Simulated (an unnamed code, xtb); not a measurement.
C5H4BClO: which of two isomers lies lower

We compare I, `O=CC1=CB(Cl)C=C1`, a singlet, with II, `O=CC1=CC=CB1Cl`, a singlet. Both are isolated molecules in the gas phase, relaxed with B3LYP/def2-SVP; the shapes shown needn't be the lowest conformers.

I (Å):

```xyz
12

C    -0.1716   -1.1413    0.3570
C    -0.3333   -0.0094   -0.5756
C    -0.5937   -0.1019   -1.9009
C    -0.4039    2.2968   -1.1432
C    -0.2198    1.4322   -0.1240
B    -0.6664    1.4042   -2.4058
Cl   -0.9784    1.9289   -4.0454
O     0.0609   -1.0087    1.5387
H    -0.2803   -2.1542   -0.1083
H    -0.7148   -1.0460   -2.4363
H    -0.3650    3.3822   -1.0412
H    -0.0112    1.6700    0.9225
```

II (Å):

```xyz
12

C     1.1123    1.0178    0.5277
C    -0.0214    1.5292   -0.2637
C    -0.7285    2.6426    0.0654
C    -1.8277    2.9352   -0.9122
C    -1.8730    2.0239   -1.9086
B    -0.7010    1.0107   -1.5925
Cl   -0.2468   -0.3986   -2.5233
O     1.5285    1.5312    1.5459
H     1.5916    0.0901    0.1236
H    -0.5253    3.2628    0.9441
H    -2.4904    3.7975   -0.7915
H    -2.5931    2.0427   -2.7281
```

Q: Estimate E(II) − E(I) at the level CCSD(T)/def2-SVP.

A: Too close to call at this level: CCSD(T)/def2-SVP gives E(II) − E(I) = +1.09 kcal/mol.

Level by level:

```
             level        geometry  E(II) − E(I) (kcal/mol)  departure from the last row (kcal/mol)  job, with rough time for the two
          GFN2-xTB        GFN2-xTB                     −0.93                                   −2.01                      optimisation
         HF/STO-3G        GFN2-xTB                     +0.95                                   −0.13                 single point, 6 s
r2SCAN-D4/def2-SVP        GFN2-xTB                     +0.59                                   −0.49                single point, 19 s
    B3LYP/def2-SVP  B3LYP/def2-SVP                     +0.54                                   −0.55             optimisation, 3.7 min
       HF/def2-SVP  B3LYP/def2-SVP                     +0.33                                   −0.76           part of the CCSD(T) run
      MP2/def2-SVP  B3LYP/def2-SVP                     +1.31                                   +0.22           part of the CCSD(T) run
  CCSD(T)/def2-SVP  B3LYP/def2-SVP                     +1.09                                                     single point, 2.5 min
```

As drawn, both hold the same kinds of bond in the same numbers.

GFN2-xTB puts the two in the other order. HF/def2-SVP finds them nearly level. The largest departure from CCSD(T)/def2-SVP is that of GFN2-xTB, 2.01 kcal/mol.

With thermal terms from frequencies at re-optimised GFN2-xTB minima (ideal gas, soft modes damped towards free rotors, one conformer each, 298.15 K, 1 atm): on the last row, ΔE + ΔZPE = +1.05, ΔH = +1.10, ΔG = +0.83 kcal/mol.

The correlated steps freeze 12 core orbitals. Programs: unnamed code, xtb 6.7.1; the last row on 2 threads of Intel(R) Xeon(R) Processor @ 2.50GHz (Skylake/Cascade Lake) on a shared host.
